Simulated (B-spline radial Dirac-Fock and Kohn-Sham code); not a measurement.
# Lγ1 (L2-N4) energies across the elements Hf to Th

Method: relaxed Dirac-Fock hole states (ΔSCF) with Breit and QED corrections and a finite nucleus. Computed with an atomic code on a B-spline grid. Free neutral atoms. No correlation.

The screening constant σ is defined by E = 0.1875·Ry·(Z − σ)², the hydrogen-like form of Moseley's law.

```tsv
Z	element	computed (eV)	tabulated (eV)	√E	σ
72	Hf	10512.8	10515.6	102.53	7.81
73	Ta	10893.4	10894.8	104.37	7.65
74	W	11283.2	11285.2	106.22	7.50
75	Re	11682.4	11685.0	108.09	7.33
76	Os	12091.3	12095.6	109.96	7.15
78	Pt	12938.7	12941.9	113.75	6.78
79	Au	13377.9	13381.6	115.66	6.58
80	Hg	13827.7	13830.2	117.59	6.38
81	Tl	14288.4	14291.3	119.53	6.16
82	Pb	14760.3	14764.8	121.49	5.93
83	Bi	15243.5	15247.5	123.46	5.70
84	Po	15738.6	15742.0	125.45	5.45
85	At	?	?	?	?
86	Rn	16765.1	16770.0	129.48	4.93
87	Fr	17297.2	17302.0	131.52	4.66
88	Ra	17842.5	17848.0	133.58	4.37
89	Ac	18401.2	18405.0	135.65	4.07
90	Th	18973.7	18980.0	137.75	3.76
```

Q: Estimate the missing row, At.

A: Computed 16245.7 eV, tabulated 16249.0 eV, √E = 127.46, σ = 5.20.

Tabulated energies: xraylib 4.2 line table, elements in their standard states.
